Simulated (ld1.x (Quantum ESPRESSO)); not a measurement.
# Reading a pseudo-wave (berkelium (Bk))

Columns: radius, all-electron u(r) and pseudo u(r) of the 5f shell (level -17.86 eV) of berkelium in the configuration [Xe] 4f14 5d10 5f9 6s2 6p6 6d0 7s0 7p0; LDA (PZ), scalar-relativistic, TM scheme, ld1.x (Quantum ESPRESSO) 7.5.

```csv
r (bohr),all-electron,pseudo
0.200,0.4962,-0.0238
0.400,-0.0312,-0.2624
0.600,-0.6885,-0.7088
0.800,-0.9479,-0.9818
1.000,-0.9531,-0.9753
1.200,-0.8566,-0.8595
1.400,-0.7347,-0.7347
1.600,-0.6175,-0.6175
1.800,-0.5147,-0.5147
2.000,-0.4277,-0.4277
2.200,-0.3552,-0.3552
2.400,-0.2949,-0.2949
2.600,-0.2449,-0.2449
2.800,-0.2034,-0.2034
3.000,-0.1689,-0.1689
3.200,-0.1402,-0.1402
3.400,-0.1163,-0.1163
3.600,-0.0965,-0.0965
3.800,-0.0799,-0.0799
4.000,-0.0662,-0.0662
4.200,-0.0548,-0.0548
4.400,-0.0453,-0.0453
4.600,-0.0374,-0.0374
4.800,-0.0309,-0.0309
5.000,-0.0255,-0.0255
5.200,-0.0211,-0.0211
```

(1) How many radial nodes do the two functions have?

(2) At about which radius was the pseudo-wave matched?

(3) Where does each function peak?

(4) Is the pseudo-wave norm-conserving?

## Answers

(1) The all-electron 5f function has n − l − 1 = 1; the pseudo-wave has 0, since the states of the same l below it are removed with the core.

(2) 1.45 bohr, where the columns begin to agree (steps of 0.20 bohr).

(3) Outermost all-electron maximum near 1.00 bohr, pseudo maximum near 0.80 bohr (to the table’s step).

(4) Yes: the TM scheme keeps the norm inside the radius equal to the all-electron one, which fixes the energy derivative of the logarithmic derivative at the level.

The calculation behind this needed 4 s of wall time on one thread (processor not recorded).
